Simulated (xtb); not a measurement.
CHO2 (SMILES O=[C]O), doublet, geometry from GFN2-xTB.

Here is a job for xtb.
```
$ xtb mol.xyz --gfn 0 --uhf 1 --alpb dmf --json

# file mol.xyz
4

O     -1.03300099    -0.39412693    -0.00168439
C     -0.02709385     0.41048045    -0.01284311
O      1.15649400     0.25596664     0.00752085
H     -0.82538098    -1.35760035     0.03036691
```

Problem. What total energy does GFN0-xTB with ALPB(dmf) (xtb) give?

Solution. -9.1420 Eh

Problem. What partial charges in atom order does GFN0-xTB with ALPB(dmf) give?

Solution. O1 -0.59, C2 0.59, O3 -0.46, H4 0.47
